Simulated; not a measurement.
Gas-phase electronic energies from the program, PBE0-D4/def2-TZVP geometries. CCSD(T)/CBS is the MP2 limit (def2-TZVPP, def2-QZVPP) plus CCSD(T) − MP2 in def2-TZVPP, frozen cores. For Ge outer-core shells are correlated without core-valence functions, which leaves a few kJ/mol of doubt a bond. Scalar relativity is left out up to krypton. One conformer a species, not always the lowest.

`C[CH2][Ge][CH2]C` + silanol → `CCO[SiH3]` + `C[CH2][GeH]`  (substitution at a C–Ge bond)

`C[CH2][Ge][CH2]C`:

```xyz
15

C     1.169   -1.145   -1.089
C    -0.296   -1.368   -0.706
Ge   -0.400   -1.252    1.290
C    -0.275    0.739    1.496
C    -0.745    1.667    0.388
H     1.839   -1.842   -0.572
H     1.333   -1.291   -2.161
H     1.504   -0.133   -0.845
H    -0.621   -2.360   -1.028
H    -0.936   -0.630   -1.197
H    -0.757    0.984    2.449
H     0.800    0.886    1.694
H    -1.809    1.534    0.177
H    -0.599    2.720    0.650
H    -0.208    1.491   -0.547
```

`O[SiH3]`:

Cartesian coordinates in Å:
```
O -0.512 0.358 -1.119
Si -0.011 -0.144 0.368
H 0.151 0.688 -1.727
H 0.959 -1.269 0.271
H -1.230 -0.591 1.078
H 0.642 0.958 1.129
```

`CCO[SiH3]`:

Cartesian coordinates in Å:
```
C -0.280 -1.526 -1.140
C -0.070 -0.687 0.095
O 0.051 0.674 -0.278
Si 0.290 1.868 0.822
H 0.564 -1.418 -1.824
H -0.376 -2.581 -0.871
H -1.187 -1.217 -1.663
H 0.836 -1.010 0.625
H -0.915 -0.809 0.786
H 1.553 1.648 1.583
H -0.831 1.921 1.803
H 0.364 3.137 0.061
```

`C[CH2][GeH]`:

Cartesian coordinates in Å:
```
C 0.244 -0.929 -0.004
C -0.277 0.384 0.560
Ge 0.164 2.077 -0.395
H -0.115 -1.791 0.567
H 1.337 -0.967 0.014
H -0.065 -1.060 -1.043
H -0.025 0.497 1.619
H -1.381 0.401 0.524
H 0.117 1.388 -1.841
```

```json
{"species": "`C[CH2][Ge][CH2]C`", "CCSD(T)/CBS(def2) energy (Eh)": "-2234.31111"}
{"species": "`O[SiH3]`", "CCSD(T)/CBS(def2) energy (Eh)": "-366.69042"}
{"species": "`CCO[SiH3]`", "CCSD(T)/CBS(def2) energy (Eh)": "-445.19614"}
{"species": "`C[CH2][GeH]`", "CCSD(T)/CBS(def2) energy (Eh)": "-2155.77935"}
```

Q: Work out ΔE.

A: ΔE = (-445.19614) + (-2155.77935) − (-2234.31111) − (-366.69042) = 0.02604 Eh = +68.4 kJ/mol.

Largest T1 diagnostic among the species: 0.011.

In def2-TZVPP, CCSD(T) changes the Hartree–Fock value by +29.9 kJ/mol (the triples alone add +3.6 kJ/mol) and MP2 changes it by +41.0 kJ/mol. At CCSD(T), def2-SVP lies −29.2 kJ/mol from the extrapolated value and def2-TZVPP −3.4 kJ/mol.

Wall times of runs on species here (6 to 15 atoms): PBE0-D4/def2-TZVPP single point (4 runs), 0.75 to 20 s each on 2 to 4 threads, plus one NVIDIA H100 GPU for one of the runs; PBE0-D4/def2-TZVP relaxation (4 runs), 6 to 29 s each on 2 to 4 threads, plus one NVIDIA H100 GPU for one of the runs; MP2/def2-QZVPP single point (4 runs), 4.3 to 22 s each on 2 to 4 threads, plus one NVIDIA H100 GPU for one of the runs; PBE0-D4/def2-TZVP vibrational analysis (4 runs), 22 s to 3.3 min each on 2 to 4 threads, plus one NVIDIA H100 GPU for one of the runs. They ran on various AMD EPYC and Arm Neoverse processors (where recorded). Some hosts and some GPUs were shared with other jobs. The program was a development build.
